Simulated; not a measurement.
The gradient vanishes at this geometry of [CdH3]− (point group D3h).

```xyz
4

Cd     0.0003     0.0000     0.0000
H     -0.9033     0.0000     1.5642
H     -0.9033     0.0000    -1.5642
H      1.8064     0.0000     0.0000
```
Charge -1, spin multiplicity 1.

Q: A frequency calculation with B3LYP (VWN5)-D3(BJ)/def2-TZVPD with def2 ECPs, restricted as run follows. What does it show?

A: Minimum. Vibrational wavenumbers (cm⁻¹): 502, 503, 548, 1368, 1369, 1449. The finite-difference Hessian keeps the D3 coordination weights fixed.
